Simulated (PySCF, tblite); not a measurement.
Isomers of C5H7ClF (doublet state), one GFN2-xTB conformer each. Single-point energies are computed at B3LYP/pcH-1 (PySCF, gas phase, no added dispersion term), electronic only. GFN2-xTB treats the open shell by occupation alone, and not every SCF solution was tested for stability.

Question: Rank them by B3LYP/pcH-1 energy, lowest first (kJ/mol).
A. `[F:1][C@@H:2]1[CH:3][C@@H:4]([Cl:5])[CH2:6][CH2:7]1` (doublet state) with F1–C2–C3–C4 -114°, C2–C3–C4–Cl5 -100°, C3–C4–C6–C7 -29°, C4–C6–C7–C2 32°
B. `[CH2:1][C@@H:2]1[C@@H:3]([CH3:4])[C@:5]1([F:6])[Cl:7]` (doublet state) with H–C1–C2–C3 -149° and 33°
C. `[CH2:1]=[C:2]([F:3])[C@H:4]([CH3:5])[CH:6][Cl:7]` (doublet state) with C1–C2–C4–C5 -132°, C2–C4–C6–Cl7 -84°
D. `[CH2:1]=[C:2]([F:3])[C:4]([CH3:5])[CH2:6][Cl:7]` (doublet state) with C1–C2–C4–C5 175°, C2–C4–C6–Cl7 81°
E. `[F:1][C@@H:2]1[CH2:3][CH:4][C@@H:5]([Cl:6])[CH2:7]1` (doublet state) with F1–C2–C3–C4 -140°, C2–C3–C4–C5 2°, C3–C4–C5–Cl6 -98°, C4–C5–C7–C2 -29°
F. `[C]1([C@@H](C)[C@@H](C1)Cl)F` [radical]

Answer: D (0.0), E (1.1), A (3.7), C (68.0), F (89.5), B (114.9).

As drawn, the highest has a three-membered ring, which the lowest lacks. Neighbours under 21 kJ/mol apart (C=C(F)[C](C)CCl and F[C@@H]1C[CH][C@@H](Cl)C1; F[C@@H]1C[CH][C@@H](Cl)C1 and F[C@@H]1[CH][C@@H](Cl)CC1) can change places with a better method, another conformer or zero-point energy. GFN2-xTB itself gives, in the same order: 48.3, 0.0, 8.3, 109.2, 78.6, 115.3. GFN2-xTB puts F[C@@H]1C[CH][C@@H](Cl)C1 lowest instead; measured from each level's own lowest isomer, the values differ by up to 48.3 kJ/mol (C=C(F)[C](C)CCl: 48.3 against 0.0).

What happens when harmonic zero-point energies from GFN2-xTB frequencies are added?

```tsv
SMILES	ZPE (kJ/mol)	electronic (kJ/mol)	with ZPE (kJ/mol)
C=C(F)[C](C)CCl	271.7	0.0	0.0
F[C@@H]1C[CH][C@@H](Cl)C1	279.0	1.1	8.4
F[C@@H]1[CH][C@@H](Cl)CC1	279.8	3.7	11.7
C=C(F)[C@H](C)[CH]Cl	272.2	68.0	68.6
C[C@@H]1[C](F)C[C@H]1Cl	278.9	89.5	96.7
[CH2][C@@H]1[C@@H](C)[C@]1(F)Cl	271.2	114.9	114.4
```

The zero-point energies span 8.6 kJ/mol. The order is unchanged.

Wall-clock times with 14 atoms in the input: PySCF (6 runs), 61 s to 1.7 min each. They ran on one thread of various AMD EPYC and Arm Neoverse processors. Each time covers all that its run computed. The hosts were shared with other jobs, which can slow a run.
